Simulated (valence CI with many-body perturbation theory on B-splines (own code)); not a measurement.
**Fl CVIII: electric-dipole lines**

Computed by relativistic CI+MBPT: five valence electrons over a frozen Dirac-Fock core [He], a basis of 9 s, 9 p, 8 d, 6 f, 3 g, 1 h functions for each j, with the one-electron correlation potential Σ1, the two-electron term Σ2, the three-electron term Σ3, Breit, model QED; selected CI, second order for the rest (own B-spline code, finite nucleus).

No measured spectrum was set against this ion. As an estimate, large intervals hold to a few tenths of a per cent, small ones and those within an open d or f shell to about a per cent. Among the levels kept, up to 1800 cm⁻¹ of a level comes from second order outside the variational space, and about a tenth of that is noise between levels of different J, which matters for small intervals. The start configuration was taken from a lighter ion of the sequence.

Lines 201 to 234 of 234 in falling wavelength, among levels below 35484 eV, chosen from the strongest by gf and those to the six lowest levels. Wavelengths and rates use the calculated energies. Electric multipoles are in the length gauge, E1 and E2 with the static RPA response of the core. Weak lines are less certain than strong ones. Lines between different terms over intervals too small for the method are left out, as are lines whose strength nearly cancels. The highest levels of a list are the least certain.

Levels are named by their leading jj configuration (3d3/2^4 stands for four electrons in 3d with j = 3/2), which in mixed levels can hold well under half, so a name can repeat and another be missing. Letters in brackets count levels of one name in rising energy.

```csv
λ vac (nm),Upper,Lower,A (s⁻¹),S (a.u.) with core polarisation,S without
0.06301,(2s^2 2p1/2^2 4d5/2) J=5/2,(2s^2 2p1/2 2p3/2^2) J=5/2,2.58e+12,1.91e-06,1.91e-06
0.06298,(2s^2 2p1/2^2 4d5/2) J=5/2,(2s^2 2p1/2 2p3/2^2) J=3/2,3.21e+10,2.37e-08,2.37e-08
0.06286,(2s 2p1/2^2 2p3/2 3s) J=3/2 [b],(2s 2p1/2^2 2p3/2^2) J=5/2,1.05e+14,5.14e-05,5.14e-05
0.06145,(2s 2p1/2^2 2p3/2 3p1/2) J=3/2 [a],(2s^2 2p1/2 2p3/2^2) J=1/2,2.41e+11,1.10e-07,1.10e-07
0.06112,(2s 2p1/2^2 2p3/2 3p1/2) J=5/2,(2s^2 2p1/2 2p3/2^2) J=5/2,8.31e+11,5.62e-07,5.62e-07
0.06109,(2s 2p1/2^2 2p3/2 3p1/2) J=5/2,(2s^2 2p1/2 2p3/2^2) J=3/2,9.64e+10,6.51e-08,6.51e-08
0.06109,(2s 2p1/2^2 2p3/2 3p1/2) J=3/2 [a],(2s^2 2p1/2 2p3/2^2) J=5/2,7.40e+10,3.33e-08,3.33e-08
0.06106,(2s 2p1/2^2 2p3/2 3p1/2) J=3/2 [a],(2s^2 2p1/2 2p3/2^2) J=3/2,3.53e+12,1.59e-06,1.59e-06
0.06095,(2s 2p1/2^2 2p3/2 3p1/2) J=1/2,(2s^2 2p1/2 2p3/2^2) J=1/2,3.20e+11,7.15e-08,7.15e-08
0.06095,(2s 2p1/2^2 2p3/2 3p1/2) J=3/2 [b],(2s^2 2p1/2 2p3/2^2) J=1/2,1.04e+12,4.64e-07,4.64e-07
0.06059,(2s 2p1/2^2 2p3/2 3p1/2) J=3/2 [b],(2s^2 2p1/2 2p3/2^2) J=5/2,1.57e+12,6.90e-07,6.90e-07
0.06056,(2s 2p1/2^2 2p3/2 3p1/2) J=1/2,(2s^2 2p1/2 2p3/2^2) J=3/2,1.11e+12,2.43e-07,2.42e-07
0.06056,(2s 2p1/2^2 2p3/2 3p1/2) J=3/2 [b],(2s^2 2p1/2 2p3/2^2) J=3/2,1.22e+12,5.37e-07,5.36e-07
0.05737,(2s^2 2p1/2^2 5p1/2) J=1/2,(2s 2p1/2^2 2p3/2^2) J=1/2,6.66e+10,1.24e-08,1.24e-08
0.05571,(2s^2 2p1/2^2 5s) J=1/2,(2s^2 2p1/2 2p3/2^2) J=1/2,1.34e+09,2.28e-10,2.28e-10
0.05539,(2s^2 2p1/2^2 5s) J=1/2,(2s^2 2p1/2 2p3/2^2) J=3/2,3.64e+06,6.10e-13,6.32e-13
0.05279,(2s^2 2p1/2^2 3d3/2) J=3/2,(2s^2 2p1/2^2 2p3/2) J=3/2,1.51e+15,4.38e-04,4.38e-04
0.05124,(2s^2 2p1/2^2 3d5/2) J=5/2,(2s^2 2p1/2^2 2p3/2) J=3/2,8.84e+15,3.52e-03,3.52e-03
0.04890,(2s 2p1/2 2p3/2^3) J=3/2 [a],(2s^2 2p1/2^2 2p3/2) J=3/2,2.40e+11,5.55e-08,5.55e-08
0.04884,(2s 2p1/2 2p3/2^3) J=5/2,(2s^2 2p1/2^2 2p3/2) J=3/2,1.68e+10,5.80e-09,5.81e-09
0.04853,(2s 2p1/2 2p3/2^3) J=3/2 [b],(2s^2 2p1/2^2 2p3/2) J=3/2,5.76e+11,1.30e-07,1.30e-07
0.04852,(2s 2p1/2 2p3/2^3) J=1/2,(2s^2 2p1/2^2 2p3/2) J=3/2,9.55e+11,1.08e-07,1.08e-07
0.04121,(2s^2 2p1/2^2 4s) J=1/2,(2s^2 2p1/2^2 2p3/2) J=3/2,8.09e+14,5.59e-05,5.58e-05
0.03910,(2s^2 2p1/2^2 4d3/2) J=3/2,(2s^2 2p1/2^2 2p3/2) J=3/2,4.79e+14,5.65e-05,5.66e-05
0.03886,(2s^2 2p1/2 2p3/2 3s) J=3/2 [a],(2s^2 2p1/2^2 2p3/2) J=3/2,1.47e+14,1.70e-05,1.69e-05
0.03886,(2s^2 2p1/2 2p3/2 3s) J=5/2,(2s^2 2p1/2^2 2p3/2) J=3/2,4.27e+14,7.43e-05,7.41e-05
0.03884,(2s^2 2p1/2 2p3/2 3s) J=1/2,(2s^2 2p1/2^2 2p3/2) J=3/2,3.40e+14,1.97e-05,1.96e-05
0.03883,(2s^2 2p1/2 2p3/2 3s) J=3/2 [b],(2s^2 2p1/2^2 2p3/2) J=3/2,1.97e+14,2.27e-05,2.27e-05
0.03873,(2s^2 2p1/2^2 4d5/2) J=5/2,(2s^2 2p1/2^2 2p3/2) J=3/2,2.80e+15,4.81e-04,4.81e-04
0.03800,(2s 2p1/2^2 2p3/2 3p1/2) J=5/2,(2s^2 2p1/2^2 2p3/2) J=3/2,4.26e+15,6.92e-04,6.92e-04
0.03799,(2s 2p1/2^2 2p3/2 3p1/2) J=3/2 [a],(2s^2 2p1/2^2 2p3/2) J=3/2,1.69e+15,1.83e-04,1.83e-04
0.03780,(2s 2p1/2^2 2p3/2 3p1/2) J=1/2,(2s^2 2p1/2^2 2p3/2) J=3/2,4.21e+15,2.24e-04,2.24e-04
0.03780,(2s 2p1/2^2 2p3/2 3p1/2) J=3/2 [b],(2s^2 2p1/2^2 2p3/2) J=3/2,2.53e+15,2.69e-04,2.69e-04
0.03571,(2s^2 2p1/2^2 5s) J=1/2,(2s^2 2p1/2^2 2p3/2) J=3/2,3.65e+14,1.64e-05,1.64e-05
```

Time and hardware: the run behind this took 5.1 min of wall time on one thread of Arm Neoverse N1. The host was shared with other jobs.
